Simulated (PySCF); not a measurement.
Hirshfeld charges from PBE0/pcSseg-1 densities (PySCF) at GFN2-xTB geometries, gas phase, one conformer each. Species are given as SMILES. The Hirshfeld scheme weights the molecular density at each point by an atom's share of the summed free-atom densities.

Question: Rank these species by the lowest charge on any of their atoms, highest value first.
A. `CC#CC1=COCCC1`
B. `CS[Si@@H](C)[SiH2]O[SiH3]`
C. `C#C[C@@H]1C[C@@H](C)CC=N1`
D. `C=C=C(C=O)[C@@H](C)C=C`

Answer: A (-0.113 e), C (-0.160 e), D (-0.222 e), B (-0.305 e).

Question: For each of these, name the hydrogen and the heavy atom of highest charge and the atom of lowest charge, and give the mean charge of the hydrogens: `[CH2:1]=[C:2]=[C:3]([CH:4]=[O:5])[C@@H:6]([CH3:7])[CH:8]=[CH2:9]`; `[CH3:1][S:2][Si@@H:3]([CH3:4])[SiH2:5][O:6][SiH3:7]`; `[CH3:1][CH2:2][CH2:3][c:4]1[cH:5][cH:6][n:7][cH:8][cH:9]1`; `[CH3:1][CH:2]([CH3:3])[c:4]1[cH:5][cH:6][n:7][cH:8][cH:9]1`; `[CH:1]#[C:2][C@@H:3]1[CH2:4][C@@H:5]([CH3:6])[CH2:7][CH:8]=[N:9]1`; `[CH:1]#[C:2][C@@:3]([CH3:4])([SiH2:5][CH3:6])[N:7]([CH3:8])[CH3:9]`; `[CH:1]#[C:2][CH2:3]/[P:4]=[P:5]\[c:6]1[cH:7][cH:8][cH:9][s:10]1`; `[CH2:1]=[CH:2]/[CH:3]=[CH:4]\[C:5](=[CH2:6])/[CH:7]=[N:8]\[CH3:9]`; `[CH2:1]=[N:2][SiH:3]1[CH2:4][CH:5]=[CH:6][CH2:7]1`; `[CH3:1][C:2]#[C:3][C:4]1=[CH:5][O:6][CH2:7][CH2:8][CH2:9]1`.

Answer: 
```csv
SMILES,H of highest charge,its q (e),heavy atom of highest charge,its q (e),atom of lowest charge,its q (e),mean q of all H (e)
C=C=C(C=O)[C@@H](C)C=C,H on C1 (hydrogen on carbon),+0.069,C4 (aldehyde carbon),+0.117,O5 (aldehyde oxygen),-0.222,+0.046
CS[Si@@H](C)[SiH2]O[SiH3],H on C1 (methyl hydrogen),+0.052,Si7 (oxygen-bound silicon),+0.396,O6 (siloxane oxygen),-0.305,-0.018
CCCc1ccncc1,"H on C5, H on C9, H on C6 or H on C8 (aromatic hydrogen)",+0.051,C4 (substituted aromatic carbon),+0.024,N7 (pyridine-type nitrogen),-0.171,+0.044
CC(C)c1ccncc1,"H on C5, H on C9, H on C8 or H on C6 (aromatic hydrogen)",+0.050,C4 (substituted aromatic carbon),+0.026,N7 (pyridine-type nitrogen),-0.170,+0.044
C#C[C@@H]1C[C@@H](C)CC=N1,H on C1 (alkyne hydrogen),+0.090,C8 (imine carbon),+0.050,N9 (imine nitrogen),-0.160,+0.047
C#C[C@@](C)([SiH2]C)N(C)C,H on C1 (alkyne hydrogen),+0.088,Si5 (SiH2 silicon),+0.339,C6 (Si-methyl carbon),-0.212,+0.026
C#CC/P=P\c1cccs1,H on C1 (alkyne hydrogen),+0.092,S10 (thiophene-type sulfur),+0.116,C1 (terminal alkyne carbon),-0.122,+0.060
C=C/C=C\C(=C)/C=N\C,"H on C1, H on C9 or H on C6",+0.050,C7 (imine carbon),+0.042,N8 (imine nitrogen),-0.148,+0.045
C=N[SiH]1CC=CC1,H on C1 (hydrogen on a C=N carbon),+0.050,Si3 (SiH silicon),+0.396,N2 (C=N nitrogen),-0.226,+0.027
CC#CC1=COCCC1,H on C1 (methyl hydrogen),+0.058,C5 (vinylic carbon bearing oxygen),+0.028,O6 (cyclic ether oxygen),-0.113,+0.049
```

'Or' marks atoms within 0.002 e of each other.

Timing: 10 timed runs behind this (PBE0/pcSseg-1 NMR shielding; inputs of 16 to 24 atoms) took 25 s to 2.1 min of wall time each (median 36 s), on one thread of various AMD EPYC, Arm Neoverse and Intel Xeon processors (where recorded). Some hosts were shared with other jobs.
